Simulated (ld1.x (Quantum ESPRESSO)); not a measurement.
# How hard is this Pa TM semilocal potential?

| Item | Value |
| --- | --- |
| Element | Pa |
| Generator | ld1.x (Quantum ESPRESSO) 7.5 |
| Type | norm-conserving Troullier–Martins (semilocal form) |
| Functional | PBE |
| Relativity | scalar-relativistic |
| Frozen core | [Xe] 4f14 5d10 |
| Valence charge | 13 |
| Reference configuration | 5f1 6s2 6p6 6d2 7s2 7p0 |
| Partial waves | 6s (bound): rc 1.50 bohr; 6p (bound): rc 1.90 bohr; 6d (bound): rc 4.10 bohr; 5f (bound): rc 1.10 bohr |
| Local potential | the f channel |
| Core correction | a·sin(br)/r model core, default radius (core density twice the valence density) |

Occupied shells without a wave of their own: 7s. They enter only through the test configuration that unscreens the potential, and ld1.x also counts them in the model core charge.

The pseudo-atom Hamiltonian at the reference potential is diagonalised in spherical Bessel functions j_l(qr) that vanish at 20 bohr, with q² up to the cutoff. All-electron valence levels (Ry): 6s -3.5523, 7s -0.3311, 6p -1.7919, 7p -0.0907, 6d -0.2288, 5f -0.3769.

**Question.** How do the lowest levels (Ry) of each channel move with the cutoff, and are there ghosts?

**Answer.**

```
cutoff (Ry)     s #1     s #2     s #3     p #1     p #2    p #3     d #1    d #2     f #1  Σ f·Δε (mRy)
          8  -3.0047  -0.2500   0.0109  -1.6845  -0.0834  0.0553  -0.2260  0.0485   0.0957        2391.4
         12  -3.3403  -0.2959   0.0039  -1.7062  -0.0843  0.0550  -0.2288  0.0483   0.0955        1491.9
         21  -3.5072  -0.3306  -0.0010  -1.7815  -0.0903  0.0532  -0.2288  0.0483   0.0951         636.7
         30  -3.5127  -0.3314  -0.0011  -1.7880  -0.0911  0.0529  -0.2288  0.0483   0.0928         582.6
         40  -3.5394  -0.3345  -0.0015  -1.7898  -0.0912  0.0529  -0.2288  0.0483   0.0177         437.4
         50  -3.5498  -0.3364  -0.0018  -1.7915  -0.0913  0.0528  -0.2288  0.0483  -0.1170         267.8
         70  -3.5509  -0.3367  -0.0018  -1.7918  -0.0914  0.0528  -0.2288  0.0483  -0.2700         110.6
         90  -3.5520  -0.3368  -0.0019  -1.7919  -0.0914  0.0528  -0.2288  0.0483  -0.3366          40.9
        110  -3.5522  -0.3368  -0.0019  -1.7919  -0.0914  0.0528  -0.2288  0.0483  -0.3646          12.3
        160  -3.5523  -0.3369  -0.0019  -1.7919  -0.0914  0.0528  -0.2288  0.0483  -0.3764           0.3
        200  -3.5523  -0.3369  -0.0019  -1.7919  -0.0914  0.0528  -0.2288  0.0483  -0.3766           0.0
        400  -3.5523  -0.3369  -0.0019  -1.7919  -0.0914  0.0528  -0.2288  0.0483  -0.3767           0.0
```

Result: no extra level below or beside the all-electron valence levels (s, p, d, f tested); the semilocal form is local in each channel, so this says nothing of the separable form that plane-wave codes build from it; 10 mRy is reached at 120 Ry and 1 mRy at 160 Ry.

ld1.x takes every shell without a wave as core, so the model core holds the 7s electrons as well and exchange and correlation see them twice. This cancels in the reference configuration, but the file is broken for other ones, and its errors say nothing about a proper core correction. 5 of 7 tests not solved or not reliable.

The calculation behind this took 6.1 s (wall time) on one thread (processor not recorded).
